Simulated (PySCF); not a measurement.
**Ce(CN)3 at several levels of theory**

Computed with PySCF 2.14.0 (density fitting, no spin-orbit coupling) at the geometry relaxed with BP86:

```xyz
7
Ce(CN)3 (singlet in the valence; each metal's 4f electrons, 1 of them, lie in its core potential, out of spins and levels)
Ce    0.0000    0.0000    0.0000
C     2.4641    0.0000    0.0000
N     3.6460    0.0000    0.0000
C    -1.2321    2.1340    0.0000
N    -1.8230    3.1576    0.0000
C    -1.2321   -2.1340    0.0000
N    -1.8230   -3.1576    0.0000
```

| level | basis | state | HOMO (eV) | gap (eV) | charge on Ce1 (e) | population of f-type functions on Ce1 (polarisation alone where 4f lies in the core) | dipole about the centre of mass (D) | largest force component (eV/Å) |
| --- | --- | --- | --- | --- | --- | --- | --- | --- |
| BP86 | Ce lcecp-1-SVP with ECP47, C def2-SVP, N def2-SVP | singlet | -8.05 | 3.75 | 1.31 | 0.04 | 0.00 | 0.01 |
| TPSSh | the same | singlet | -8.70 | 4.81 | 1.50 | 0.04 | 0.00 | 1.09 |
| PBE0 | the same | singlet | -9.57 | 5.90 | 1.49 | 0.04 | 0.00 | 1.70 |
| TPSS | the same | singlet | -8.05 | 3.92 | 1.43 | 0.04 | 0.00 | 0.48 |
| BP86 | Ce lcecp-1-TZVP with ECP47, C def2-TZVP, N def2-TZVP | singlet | -8.22 | 3.81 | 1.79 | 0.04 | 0.00 | 0.92 |

In the lcecp rows the 4f levels are missing from HOMO and gap, and the state counts the valence alone.

Charges are Mulliken's, which hang on the basis. The relaxation used the grid (50, 194), these runs (75, 302) or, all-electron (x2c bases, spin-free X2C Hamiltonian), (99, 590).

Task: What does PBE with Ce lcecp-1-SVP with ECP47, C def2-SVP, N def2-SVP give here?

Result: state singlet, HOMO (eV) -7.92, gap (eV) 3.59, charge on Ce1 (e) 1.28, population of f-type functions on Ce1 (polarisation alone where 4f lies in the core) 0.04, dipole about the centre of mass (D) 0.00, largest force component (eV/Å) 0.07. Time: 6.7 s on 2 threads of Intel(R) Xeon(R) Platinum 8488C (Sapphire Rapids), with other jobs on the host, from an already converged density.

In the first row's basis the gap widens with exact exchange: 3.6 to 3.9 eV for PBE, BP86, TPSS (none); 4.8 to 5.9 eV for TPSSh, PBE0 (a fixed share).

A frequency check found unstable modes (1, the lowest at -40 cm⁻¹), so the relaxed geometry is a saddle point, or these are noise. An lcecp potential fixes the number of 4f electrons, so in runs with it no electron can move into or out of that shell.
